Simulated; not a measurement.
Reaction (formal loss of a carbene): `C[SiH2][Al]([F])[F]` → `[CH2]` (triplet) + `[F][Al]([F])[SiH3]`

Calculated with an electronic-structure code (gas phase, PBE0-D4/def2-TZVP geometries, no zero-point term in ΔE). CBS: MP2 limit from def2 TZ/QZ plus the TZ coupled-cluster correction, frozen cores. This one scheme is used for every species. Functionals use def2-TZVPP. Triplets are unrestricted, without spin–orbit coupling. One conformer a species, not always the lowest.

`C[SiH2][Al]([F])[F]`:

```xyz
10

C    -0.464   -0.135   -1.542
Si    0.788    0.083   -0.160
Al   -0.247    0.081    2.045
F    -1.868   -0.146    2.230
F     0.623    0.302    3.424
H    -1.198    0.673   -1.534
H     0.037   -0.134   -2.513
H    -1.002   -1.079   -1.435
H     1.801   -1.010   -0.194
H     1.531    1.366   -0.322
```

`[CH2]` (triplet):

Z-matrix (Å, degrees):
```
C
H 1 1.079
H 1 1.079 2 134.9
```

`[F][Al]([F])[SiH3]`:

```xyz
7

F     1.181    2.163   -0.947
Al   -0.004    1.026   -0.897
F    -1.224    1.172   -1.988
Si    0.017   -0.799    0.708
H    -1.204   -0.733    1.556
H     1.218   -0.728    1.580
H     0.016   -2.100   -0.013
```

```tsv
level	ΔE (kJ/mol)
PBE0-D4	471.7
CCSD/CBS(def2)	461.6
```

(1) What does CCSD(T)/CBS give? (Estimate.)

Largest T1 diagnostic among the species: 0.014.

## Answers

(1) Computed: +473.0 kJ/mol. The listed levels differ from it by -1.3, -11.4 kJ/mol.

In def2-TZVPP, CCSD(T) changes the Hartree–Fock value by +138.3 kJ/mol (the triples alone add +11.4 kJ/mol) and MP2 changes it by +153.5 kJ/mol. The D4 term adds +9.6 kJ/mol with B3LYP and +5.2 kJ/mol with PBE0; it sums over pairs of atoms, weighted by their polarisabilities, and B3LYP, whose exchange is more repulsive, gets the larger term. From PBE to PBE0 (25 % exact exchange), in def2-TZVPP and without D4, ΔE moves by −7.8 kJ/mol.

B3LYP here is the variant with VWN-RPA as its local correlation; programs differ in this.

CCSD(T)/CBS has its own doubt, a few kJ/mol and more with outer-core shells, so smaller differences from it don't rank the levels.

Wall times of runs on species here (3 to 10 atoms): PBE0-D4/def2-TZVPP single point (3 runs), 0.5 to 2.8 s each on 2 to 4 threads; PBE0-D4/def2-TZVP relaxation (3 runs), 2.4 to 29 s each on 2 to 4 threads; PBE0-D4/def2-TZVP vibrational analysis (2 runs), 1.9 to 77 s each on 2 threads; CCSD(T)/def2-TZVPP single point (3 runs), 1 s to 2.2 min each on 2 to 4 threads. They ran on AMD EPYC 7R13 or Arm Neoverse V1 (where recorded). Some hosts were shared with other jobs. The program was a development build.
